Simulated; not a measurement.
`CCB(C)[SiH3]` and `CCB(C)O` differ in one atom or group.

PBE0-D4/def2-TZVP geometries, multiplicity 1. Each molecule was computed in one conformer, which needn't be the lowest.

| property | `CCB(C)[SiH3]` |
| --- | --- |
| size of the dipole moment (B3LYP/def2-TZVPP) / D | 1.41 |
| HOMO–LUMO gap (B3LYP/def2-TZVPP) / eV | 5.81 |
| size of the dipole moment (ωB97M-V/def2-TZVPP) / D | 1.42 |
| HOMO energy (B3LYP/def2-TZVPP) / eV | -7.34 |
| HOMO energy (PBE0/def2-TZVPP) / eV | -7.51 |
| HOMO energy (PBE/def2-TZVPP) / eV | -6.32 |

Problem. What does the change do to each property? (An estimate is asked.)

Solution. Computed: 
```csv
property,`CCB(C)O`,shift
size of the dipole moment (B3LYP/def2-TZVPP) / D,1.50,0.09
HOMO–LUMO gap (B3LYP/def2-TZVPP) / eV,8.30,2.49
size of the dipole moment (ωB97M-V/def2-TZVPP) / D,1.50,0.08
HOMO energy (B3LYP/def2-TZVPP) / eV,-7.94,-0.60
HOMO energy (PBE0/def2-TZVPP) / eV,-8.13,-0.62
HOMO energy (PBE/def2-TZVPP) / eV,-6.71,-0.39
```

With PBE0 the HOMO falls by 0.62 eV and the LUMO rises by 2.05 eV, so the gap widens by about 2.67 eV. PBE moves the HOMO by -0.39 eV and ωB97M-V by -0.78 eV. Dipoles are sizes alone; their direction can turn.

B3LYP here is the variant with VWN-RPA as its local correlation; programs differ in this.

Positive LUMOs are unbound, so they and the gaps depend on the basis.

Wall times of runs on species here (14 to 16 atoms): PBE0-D4/def2-TZVPP single point (2 runs), 3 to 4.4 s each; B97M-V/def2-TZVPP single point, 9.5 s; PBE0-D4/def2-TZVP relaxation (2 runs), 35 s to 2.1 min each; PBE0-D4/def2-TZVP vibrational analysis, 3.1 min. They ran on 4 threads of Arm Neoverse V2 or Intel Xeon Platinum 8259CL. The hosts were shared, so the times are rough. The program was a development build.
